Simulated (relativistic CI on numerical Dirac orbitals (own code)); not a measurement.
Slater and spin-orbit integrals, Db XLVI

Calculated at this level of theory: Dirac-Coulomb-Breit CI, orbitals from a KLI potential per configuration, model QED, unscaled Slater integrals (own radial code, finite nucleus).

Slater integrals F^k, G^k are unscaled and averaged over j, outside the closed core [Kr]; ζ comes from projecting the Hamiltonian with its Breit term on Σ l·s of the shell.

- 4d¹⁰4f¹³5s: ζ(4f) = 59677, G^3(4f,5s) = 57296 cm⁻¹; <r>(4f) = 0.2665, <r^2>(4f) = 0.08123, <r>(5s) = 0.4683, <r^2>(5s) = 0.2449 (bohr units).
- 4d¹⁰4f¹²5s²: F^2(4f,4f) = 397570, F^4(4f,4f) = 259690, F^6(4f,4f) = 190090, ζ(4f) = 60484 cm⁻¹; <r>(4f) = 0.2651, <r^2>(4f) = 0.08033 (bohr units).
- 4d¹⁰4f¹³5p: ζ(4f) = 59788, F^2(4f,5p) = 161580, G^2(4f,5p) = 47782, G^4(4f,5p) = 45727, ζ(5p) = 990860 cm⁻¹; <r>(4f) = 0.2664, <r^2>(4f) = 0.08115, <r>(5p) = 0.5068, <r^2>(5p) = 0.2884 (bohr units).

Averages of the first 10 configurations, taken without configuration mixing, which lowers the lowest level and can move excited configurations by several eV; other configurations of the list can lie among them:

```
Configuration  Parity  States  Average energy above the lowest level (eV)
     4d¹⁰4f¹⁴    even       1                                         0.1
   4d¹⁰4f¹³5s     odd      28                                       336.2
  4d¹⁰4f¹²5s²    even      91                                       688.0
   4d¹⁰4f¹³5p    even      84                                       557.0
 4d¹⁰4f¹²5s5p     odd    1092                                       904.6
   4d¹⁰4f¹³5d     odd     140                                       786.8
    4d⁹4f¹⁴5s    even      20                                       828.2
  4d¹⁰4f¹²5p²    even    1365                                      1130.2
 4d¹⁰4f¹²5s5d    even    1820                                      1138.2
   4d⁹4f¹³5s²     odd     140                                      1176.4
```

Time and hardware: the run behind this took 1.7 s (wall time) on one thread (processor not recorded).
